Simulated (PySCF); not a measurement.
Work out the structure from these simulated measurements.

Formula: C3H9In.

| Item | Value |
| --- | --- |
| Rotational structure | rotational constants A, B, C: 4.148, 4.130, 2.153 GHz [PBE0-D3(BJ)/def2-SVP] |
| 13C NMR | chemical shifts (computed TMS as zero) by class: -1.3 (3 C) ppm [GIAO B3LYP/pcSseg-1 (def2-TZVP on In)] |
| UV, first state | lowest singlet excitation: 4.85 eV (256 nm, f = 0.000 summed over 2 states within 0.01 eV) [TDDFT CAM-B3LYP/def2-SVPD] |
| Dipole | 0.01 D [CAM-B3LYP/def2-SVPD] |
| Polarisability | 76.5 au [CAM-B3LYP/def2-SVPD] |
| 1H NMR | chemical shifts (computed TMS as zero) by class: 0.18 (9 H) ppm [GIAO B3LYP/pcSseg-1 (def2-TZVP on In)] |
| Triplet | lowest triplet excitation (Tamm–Dancoff): 4.59 eV [TDA CAM-B3LYP/def2-SVPD] |

Electronic properties: PySCF, gas phase, density fitting. Levels stand in brackets. Geometry: PBE0-D3(BJ)/def2-SVP; no solvent, vibrations or thermal averaging. Atoms past krypton carry effective core potentials; spin–orbit coupling is left out. NMR classes are plain means over equivalent atoms (diastereotopic ones count apart unless rotation or inversion swaps them), as if these changed places fast.

Question: Give a SMILES that accounts for the data.

Answer: 3 carbons fall into 1 class: carbon bonded to In and 3 H (-1.3 ppm, 3 C). All hydrogens form one class (0.18 ppm): hydrogen on carbon. By its constants the optimised geometry is a nearly oblate symmetric top. Structure: InMe3, `[CH3][In]([CH3])[CH3]`. Computed isomers that give other values at the same levels: `[H][In]([H])[CH](C)C` (rotational constant A: 7.525 GHz; this holds for the one conformer computed); `[H][In]([H])[CH2]CC` (rotational constant A: 20.095 GHz; this holds for the one conformer computed). The assignments are read from this structure; whether some other isomer fits the data as well wasn't checked. NMR values of atoms bound to In lack the spin–orbit term that these neighbours bring.

Wall times with 13 atoms in the input: B3LYP/pcSseg-1 In:def2-TZVP NMR shielding, 15 s; PBE0-D3(BJ)/def2-SVP geometry optimisation (3 runs), 18 to 30 s each; TDDFT CAM-B3LYP/def2-SVPD, 35 s. They ran on one thread (processor not recorded). This isn't a like-for-like benchmark.
